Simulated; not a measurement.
The input (input.yaml):

```yaml
crystal:
  periodic: [false, false, false]
  atoms:
    - { symbol: B, position_ang: [-0.004415, -0.259757, 0.028567] }
    - { symbol: O, position_ang: [0.007563, -0.462775, 1.414503] }
    - { symbol: H, position_ang: [-0.867844, -0.664345, 1.793026] }
    - { symbol: C, position_ang: [1.371054, -0.046412, -0.701191] }
    - { symbol: H, position_ang: [1.751745, -1.040514, -1.023451] }
    - { symbol: H, position_ang: [1.266218, 0.573298, -1.61229] }
    - { symbol: H, position_ang: [2.13993, 0.400968, -0.043746] }
    - { symbol: O, position_ang: [-1.152688, -0.359797, -0.71491] }
    - { symbol: H, position_ang: [-1.95874, -0.541076, -0.199289] }
    - { symbol: Cl, position_ang: [-0.05648, 2.721676, 0.753103] }
    - { symbol: H, position_ang: [0.297057, 1.716636, 1.562879] }
basis:
  gaussian: { orbitals: def2-SVP }
hamiltonian:
  xc: pbe
  dispersion: d4
relax:
  f_tol: 0.03
  max_steps: 50
```

Launched with:

```bash
$ dft run input.yaml --threads 2 --pin off --max-ram 3072MiB --backend cpu --events-out ev --progress --plain --runs-dir out
```

Hardware: 2 threads of Intel(R) Xeon(R) 6975P-C (Granite Rapids), with other jobs on the host.

**Question.** Roughly how long does this run take, and how much memory?

**Answer.** 19 s, with a peak of 0.16 GiB, for 17 ionic steps.
